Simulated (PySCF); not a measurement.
## Telling isomers of C₉H₉PSi apart by NMR

[PySCF: coordinates at the GFN2-xTB level; GIAO PBE0/pcSseg-1 shieldings; no solvent model; non-relativistic Hamiltonian; single conformer; equivalent nuclei averaged]

Referencing at the same level of theory: $^{1}$H and $^{13}$C against TMS. Splittings of carbon signals by F and P are missing where no couplings were computed. Where no couplings were computed, multiplicities follow the n + 1 count of equivalent neighbours, and m marks all less simple cases (inequivalent or close neighbours, rings, F or P nearby). Shifts are as computed. Against solution values, carbons near 30 ppm lie about +3 ppm off and those near 130 ppm about +5 ppm. Of 1211 compounds with measured shifts, 218 miss one by over three times the rms of a fit or turn the order of signals round; such compounds aren't used in these exercises.

(1) Tabulate the signals of `[SiH3]c1ccpc2ccccc12`, `[SiH3]c1cpc2ccccc2c1`, `[SiH3]c1cpcc2ccccc12` and their relative energies.

(2) What is the quickest way to tell [SiH3]c1ccpc2ccccc12 from [SiH3]c1cpc2ccccc2c1?

(3) What is the quickest way to tell [SiH3]c1ccpc2ccccc12 from [SiH3]c1cpcc2ccccc12?

(4) What is the quickest way to tell [SiH3]c1cpc2ccccc2c1 from [SiH3]c1cpcc2ccccc12?

Results:

(1) 
| SMILES | carbon types | δC | δH | E rel. (kcal/mol) |
| --- | --- | --- | --- | --- |
| [SiH3]c1ccpc2ccccc12 | 3×C 6×CH | 168.8, 159.7, 143.9, 142.2, 142.0, 138.2, 137.7, 134.3, 129.3 | 9.62 (m, 1H), 8.78 (m, 1H), 8.55 (m, 1H), 8.40 (m, 1H), 8.14 (m, 1H), 7.94 (m, 1H), 4.93 (s, 3H) | 1.0 |
| [SiH3]c1cpc2ccccc2c1 | 3×C 6×CH | 175.8, 160.5, 144.7, 140.5, 138.3, 137.3, 136.2, 134.5, 130.3 | 9.79 (m, 1H), 8.72 (m, 1H), 8.48 (m, 1H), 8.31 (m, 1H), 8.08 (m, 1H), 7.91 (m, 1H), 4.76 (s, 3H) | 0.0 |
| [SiH3]c1cpcc2ccccc12 | 3×C 6×CH | 176.5, 165.1, 143.9, 139.9, 138.1, 136.5, 135.9, 132.9, 132.6 | 10.08 (m, 1H), 9.36 (m, 1H), 8.31 (d, 1H), 8.13 (m, 1H), 8.00 (m, 1H), 8.00 (m, 1H), 4.97 (s, 3H) | 1.3 |

Energies are electronic energies at PBE0/pcSseg-1 on these geometries, without zero-point or thermal terms, each for the one conformer computed, which needn't be the lowest.

(2) Both give the same number of carbon signals, with the same numbers of each carbon type, so the positions decide. The first has an aromatic CH at 168.8 ppm, the second an aromatic CH at 175.8 ppm.

(3) Both give the same number of carbon signals, with the same numbers of each carbon type, so the positions decide. The first has a ring-fusion aromatic carbon (C) at 159.7 ppm, the second an aromatic CH at 176.5 ppm. Their most deshielded carbons lie at 168.8 and 176.5 ppm. In the proton spectra the most deshielded non-exchanging signals are 9.62 (m, 1H) and 10.08 (m, 1H).

(4) Both give the same number of carbon signals, with the same numbers of each carbon type, so the positions decide. The first has a ring-fusion aromatic carbon (C) at 160.5 ppm, the second an aromatic CH at 165.1 ppm. Their most deshielded carbons lie at 175.8 and 176.5 ppm.

Cost: 3 timed runs behind this (PBE0/pcSseg-1 NMR shielding; inputs of 20 atoms) took 55 s to 2.5 min of wall time each, on one thread of Arm Neoverse V2 (where recorded). Some hosts were shared with other jobs.
